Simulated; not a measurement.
An input meant for the cluster SiSe₂⁺ (charge 1, doublet).

```yaml
crystal:
  periodic: [true, true, true]
  atoms:
    - {symbol: Si, position_ang: [-0.581043, -1.234982, -0.009969]}
    - {symbol: Se, position_ang: [-0.747027, 1.106116, -0.026803]}
    - {symbol: Se, position_ang: [1.328070, 0.128866, 0.036772]}
basis:
  gaussian: {orbitals: x2c-TZVPPall}
total_charge: 1
magnetization: {spin_polarized: true, initial_magnetization: 1}
hamiltonian: {xc: {name: HSE06}, dispersion: d3bj}
output: {forces: true}
```

```sh
$ dft run in.yaml --threads 4 --pin off --events-out ev --progress --plain --max-ram 3916MiB
```

Output, abridged:

```
Error: YAML parse error: error: line 2 column 3: crystal: missing field `lattice` (a structure is typed as `lattice` and `atoms`, a molecule's as `atoms` in Å alone, or read from a run's directory, `checkpoint`)
 --> <input>:2:3
  |
1 | crystal:
2 |   periodic: [true, true, true]
  |   ^ crystal: missing field `lattice` (a structure is typed as `lattice` and `atoms`, a molecule's as `atoms` in Å alone, or read from a run's directory, `checkpoint`)
3 |   atoms:
4 |     - {symbol: Si, position_ang: [-0.581043, -1.234982, -0.009969]}
  |
```

In this input the species is marked periodic without a cell. The input was rejected before any iteration.

The calculation behind this (3 atoms in its input) lasted 0.05 s of wall time on 4 threads of Arm Neoverse V2. The host was shared with other jobs. The program was a development build.
